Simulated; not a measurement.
Reactions of C2H8B2, SMILES `BC(B)C`.

Program: an electronic-structure code. Geometries: PBE0-D4/def2-TZVP. ΔE: electronic, gas phase. CCSD(T)/CBS adds triple-zeta CCSD(T) − MP2 to the extrapolated MP2 energy (def2 sets, frozen cores). This one scheme is used for every species. Functionals use def2-TZVPP. B3LYP here is the variant with VWN-RPA as its local correlation; programs differ in this. Elements past krypton have def2 core potentials. For Ge, Te outer-core shells are correlated without core-valence functions, which leaves a few kJ/mol of doubt a bond. Scalar relativity is left out up to krypton. Each species was taken in one conformer, which may not be the lowest. Close contacts that the SMILES don't draw, and that count in the energies: Cl···B 2.11 Å in `B[C](F)(Cl)[GeH3]`; O···B 1.66 Å in `BC(O)O`; Cl···B 2.13 Å in `BC(C)Cl`; O···B 1.76 Å in `BC(C)CO`.

| reaction | CCSD(T)/CBS(def2) (kJ/mol) |
| --- | --- |
| `BC(B)C` + `OC(F)BCl` → `CC(O)(F)BCl` + `BCB` | -31 |
| `BC(B)C` + `C[C](F)(Cl)[GeH3]` → `B[C](F)(Cl)[GeH3]` + `BC(C)C` | 29 |
| `BC(B)C` + `C[Te]C` → `B[Te]C` + `BC(C)C` | -53 |
| `BC(B)C` + `C=C(F)S` → `C=C(F)SC` + `BCB` | -13 |
| `BC(B)C` + `BCC#C` → `BC#C` + `BCC(B)C` | -31 |
| `BC(B)C` + `OC(O)F` → `BC(O)O` + `BC(C)F` | ? |
| `BC(B)C` + `Cl[SiH2][NH][GeH3]` → `BN[SiH2]Cl` + `B[CH](C)[GeH3]` | ? |
| `BC(B)C` + `C=N` → `BC(C)C=N` + BH₃ | 41 |
| `BC(B)C` + `[CH3][GeH]([NH2])[Cl]` → `[BH2][GeH]([CH3])[NH2]` + `BC(C)Cl` | 174 |
| `BC(B)C` + CH₃OH → `BC(C)CO` + BH₃ | ? |

(1) Fill in the missing values. (An estimate is asked.)

Largest T1 diagnostic: 0.015, for `B[Te]C`.

## Answers

(1) Computed: `BC(B)C` + `OC(O)F` → `BC(O)O` + `BC(C)F`: +85.9 kJ/mol; `BC(B)C` + `Cl[SiH2][NH][GeH3]` → `BN[SiH2]Cl` + `B[CH](C)[GeH3]`: -111.7 kJ/mol; `BC(B)C` + CH₃OH → `BC(C)CO` + BH₃: +47.8 kJ/mol.

Wall times of runs on species here (4 to 15 atoms): PBE0-D4/def2-TZVPP single point (28 runs), 0.45 to 7.5 s each on 2 to 4 threads; CCSD(T)/def2-TZVPP single point (28 runs), 0.85 s to 9.4 min each on 2 to 4 threads, plus one NVIDIA H100 GPU for one of the runs. They ran on various AMD EPYC, Arm Neoverse and Intel Xeon processors (where recorded). Some hosts and some GPUs were shared, and the program was a development build.
